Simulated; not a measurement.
The numbers below are computed, except where a source is named.
All-electron atom: the indium ion In10+ in [Kr] 4d3.

Level of theory: Dirac Kohn-Sham, BP86, spin-unpolarised, spherical densities, point nucleus; open shells fill j = l - 1/2 first (a radial shooting solver on a logarithmic mesh with Libxc functionals).

Energy parts (hartree):
total: -5852.89036
kinetic: 6152.72941
electron-nucleus: -13920.42558
Hartree: 2068.86113
exchange-correlation: -154.05531

Orbitals (lengths in bohr, moments of r in powers of bohr; r(max) is where P^2 peaks):
| orbital | occ. | eigenvalue (hartree) | <r^4> | <1/r> | r(max) | <r> | small-component weight |
|---|---|---|---|---|---|---|---|
| 1s1/2 | 2 | -1026.846 | 3.717e-06 | 51.87 | 0.01921 | 0.02971 | 3.23e-02 |
| 2s1/2 | 2 | -160.0014 | 0.0006492 | 12.00 | 0.1087 | 0.1281 | 6.82e-03 |
| 2p1/2 | 2 | -149.7119 | 0.0004199 | 11.98 | 0.08383 | 0.1084 | 6.84e-03 |
| 2p3/2 | 4 | -141.9586 | 0.0004903 | 11.19 | 0.08826 | 0.1137 | 6.54e-03 |
| 3s1/2 | 2 | -36.16562 | 0.02918 | 4.239 | 0.3153 | 0.3475 | 1.97e-03 |
| 3p1/2 | 2 | -32.01959 | 0.02841 | 4.147 | 0.3016 | 0.3384 | 1.91e-03 |
| 3p3/2 | 4 | -30.61032 | 0.03206 | 3.954 | 0.3117 | 0.3494 | 1.83e-03 |
| 3d3/2 | 4 | -23.29723 | 0.02753 | 3.800 | 0.2557 | 0.3206 | 1.71e-03 |
| 3d5/2 | 6 | -23.00727 | 0.02859 | 3.751 | 0.2586 | 0.3241 | 1.69e-03 |
| 4s1/2 | 2 | -11.04885 | 0.7689 | 1.735 | 0.7534 | 0.8067 | 5.80e-04 |
| 4p1/2 | 2 | -9.61723 | 0.9243 | 1.643 | 0.7748 | 0.8379 | 5.33e-04 |
| 4p3/2 | 4 | -9.32697 | 1.020 | 1.587 | 0.7959 | 0.8596 | 5.13e-04 |
| 4d3/2 | 3 | -6.98373 | 1.555 | 1.405 | 0.8455 | 0.9374 | 4.19e-04 |
| 4d5/2 | 0 | -6.93385 | 1.597 | 1.392 | 0.8521 | 0.9442 | 4.15e-04 |

The highest occupied level is 4d3/2 at -190.04 eV. Summed over all electrons, <r^2> = 11.89 bohr^2, which gives a Langevin (diamagnetic) susceptibility term of -9.42 x 10^-6 cm^3/mol. The density falls to 0.001 e/bohr^3 at r = 2.16 bohr. For comparison, the ionisation energy in NIST's Atomic Spectra Database is 201 eV (theoretical). In exact Kohn-Sham theory the highest level is minus the ionisation energy, but local and semilocal functionals leave it too shallow, through self-interaction and a potential that decays too fast; potentials with the right tail come closer.

Beside tabulated values, note that spin-unpolarised runs miss the spin-polarisation part of the exchange energy of open shells.

The run behind this took 0.15 s of wall time on one thread (processor not recorded).
